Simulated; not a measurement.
The numbers below are computed, except where a source is named.
Ionisation ladder of mercury, from Hg XXIII to Hg XLIV. Each ion is in the ground configuration listed by NIST, and IE = E(next ion) - E(this ion). Level of theory: scalar-relativistic Kohn-Sham, LDA (Slater exchange, VWN5 correlation), spin-polarised, spherical densities, finite nucleus; open shells are filled with parallel spins first (spin-orbit coupling, left out, can overturn this in heavy ions); Fermi nuclear charge, rms radius 5.4648 fm (a radial shooting solver on a logarithmic mesh with Libxc functionals).

species,configuration,"IE, Delta-SCF (eV)",-e(HOMO) (eV),HOMO,"IE, NIST (eV)",kind,error (eV)
Hg XXIII,[Kr] 4d10 4f12,665.69,642.49,4f down,650,theory,+15.7
Hg XXIV,[Kr] 4d10 4f11,713.06,689.30,4f down,710,theory,+3.1
Hg XXV,[Kr] 4d10 4f10,761.52,737.24,4f down,760,theory,+1.5
Hg XXVI,[Kr] 4d10 4f9,811.07,786.26,4f down,820,theory,-8.9
Hg XXVII,[Kr] 4d10 4f8,861.66,836.35,4f down,880,theory,-18.3
Hg XXVIII,[Kr] 4d10 4f7,925.69,899.44,4f up,930,theory,-4.3
Hg XXIX,[Kr] 4d10 4f6,979.23,952.47,4f up,990,theory,-10.8
Hg XXX,[Kr] 4d10 4f5,1033.8,1006.6,4f up,1050,theory,-16.2
Hg XXXI,[Kr] 4d10 4f4,1089.4,1061.7,4f up,1110,theory,-20.6
Hg XXXII,[Kr] 4d10 4f3,1146.0,1117.8,4f up,1160,theory,-14.0
Hg XXXIII,[Kr] 4d10 4f2,1203.6,1174.9,4f up,1220,theory,-16.4
Hg XXXIV,[Kr] 4d10 4f1,1262.1,1233.0,4f up,1280,theory,-17.9
Hg XXXV,[Kr] 4d10,1560.5,1533.5,4d,1549,theory,+11.5
Hg XXXVI,[Kr] 4d9,1616.8,1589.6,4d down,1603,theory,+13.8
Hg XXXVII,[Kr] 4d8,1673.6,1646.2,4d down,1661,theory,+12.6
Hg XXXVIII,[Kr] 4d7,1730.8,1703.2,4d down,1723,theory,+7.8
Hg XXXIX,[Kr] 4d6,1788.3,1760.5,4d down,1780,theory,+8.3
Hg XL,[Kr] 4d5,1860.2,1831.6,4d up,1839,theory,+21.2
Hg XLI,[Kr] 4d4,1919.7,1891.0,4d up,1928,theory,-8.3
Hg XLII,[Kr] 4d3,1979.7,1950.7,4d up,1989,theory,-9.3
Hg XLIII,[Kr] 4d2,2040.1,2010.9,4d up,2052,theory,-11.9
Hg XLIV,[Kr] 4d1,2100.8,2071.5,4d up,2113,theory,-12.2

Reference values: NIST Atomic Spectra Database (exp. = measured, semi-emp. = semi-empirical, theory = theoretical value adopted there). The ionisation energy per charge of the ion left behind rises most, in proportion, at Hg XXXV ([Kr] 4d10), from 37.120 to 44.587 eV. Open shells are spherical and high-spin; term and fine-structure splittings are not resolved. Spin-orbit splitting is averaged out at the scalar-relativistic level.

Cost: 23 timed runs behind this took 0.18 to 0.24 s of wall time each (median 0.2 s), on one thread (processor not recorded).
